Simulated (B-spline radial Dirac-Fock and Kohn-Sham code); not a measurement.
## Binding energies of Es⁷⁹⁺ at several levels of theory

System: the Es⁷⁹⁺ ion in the configuration [Ar] 3d2.

The density-functional columns are spherical, spin-unpolarised Dirac-Kohn-Sham results without Breit or QED terms: −ε is minus the orbital energy of the initial state and ΔSCF the difference of two total energies. The reference in the last column comes from Dirac-Fock ΔSCF + Breit + QED. All numbers are from a radial atomic solver, in eV; a selection of levels is shown. For the 1s level of heavy atoms much of the gap between ΔSCF and the reference is the Breit and QED part, -957.4 eV here; for other levels the error of the functional can be larger.

```tsv
level	LDA −ε	LDA ΔSCF	Dirac-Fock
K	145460.9	146398.9	145432.3
L1	33401.5	33628.7	33613.0
L2	32625.0	32911.4	32747.5
L3	27011.0	27234.5	27187.5
M1	12922.0	13014.8	13031.9
M2	12614.3	12714.5	12674.6
M3	11131.8	11219.1	11206.8
M4,5	10539.1	10639.5	10630.2
```

Values without a named source are computed, but for edge energies of neutral atoms, which are taken from tables.
